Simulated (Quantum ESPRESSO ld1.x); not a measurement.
The fermium ion Fm3+, 97 electrons, occupied as [Rn] 5f10 6f1 (not the ground configuration).

All-electron calculation, Dirac Kohn-Sham, BP86, spin-unpolarised, spherical densities, point nucleus; open shells are shared between the two j in proportion to 2j + 1. Program: ld1.x of Quantum ESPRESSO 7.5.

Energy parts (hartree):
| part | energy |
|---|---|
| total | -34923.69 |
| kinetic | 45301.71 |
| electron-nucleus | -92376.73 |
| Hartree | 12714.64 |
| exchange-correlation | -563.32 |

Orbitals (lengths in bohr, moments of r in powers of bohr; r(max) is where P^2 peaks; r(90%) holds 90 % of the orbital's charge):
orbital      occ.  eigenvalue (hartree)    r(max)  r(90%)       <r^4>
1s1/2           2              -5241.28  0.006885  0.0224   1.229e-07
2s1/2           2              -1012.44   0.04243  0.0787  0.00001595
2p1/2           2              -978.239   0.02950  0.0677   8.890e-06
2p3/2           4              -762.958   0.03955  0.0828  0.00001968
3s1/2           2              -263.246    0.1205   0.191   0.0005673
3p1/2           2              -247.816    0.1110   0.184   0.0004743
3p3/2           4              -197.126    0.1307   0.212   0.0008437
3d3/2           4              -173.765   0.09984   0.188   0.0005221
3d5/2           6              -164.048    0.1049   0.196   0.0006114
4s1/2           2              -71.2982    0.2672   0.399     0.01106
4p1/2           2              -64.2024    0.2626   0.400     0.01104
4p3/2           4              -50.4412    0.2998   0.454     0.01838
4d3/2           4              -39.4987    0.2864   0.456     0.01836
4d5/2           6              -37.0614    0.2967   0.471     0.02099
4f5/2           6              -22.6470    0.2476   0.464     0.01953
4f7/2           8              -21.9700    0.2520   0.471     0.02080
5s1/2           2              -17.5416    0.5434   0.798      0.1797
5p1/2           2              -14.6249    0.5548   0.829      0.2078
5p3/2           4              -11.0522    0.6288   0.944      0.3495
5d3/2           4              -6.84220    0.6650    1.05      0.5321
5d5/2           6              -6.31189    0.6880    1.09      0.6180
6s1/2           2              -3.60817     1.130    1.73       3.972
6p1/2           2              -2.70939     1.217    1.92       5.977
6p3/2           4              -2.09389     1.414    2.25       11.16
5f5/2     4.28571              -1.67749    0.8072    1.59       2.846
5f7/2     5.71429              -1.59664    0.8232    1.63       3.189
6d3/2           0              -1.09184     1.792    3.09       38.94
7s1/2           0              -1.04192     2.570    3.98       108.7
6d5/2           0              -1.03973     1.870    3.23       46.03
6f5/2    0.428571              -0.43146     3.956    6.36       682.5
6f7/2    0.571429              -0.42871     4.000    6.41       705.0

The highest occupied level is 6f7/2 at -11.666 eV. The configuration is held as typed, so some empty levels lie below it. The density falls to 0.001 e/bohr^3 at r = 4.56 bohr. Summed over all electrons, <r^2> = 66.41 bohr^2, which gives a Langevin (diamagnetic) susceptibility term of -52.6 x 10^-6 cm^3/mol.

The calculation behind this needed 0.89 s of wall time on one thread (processor not recorded).
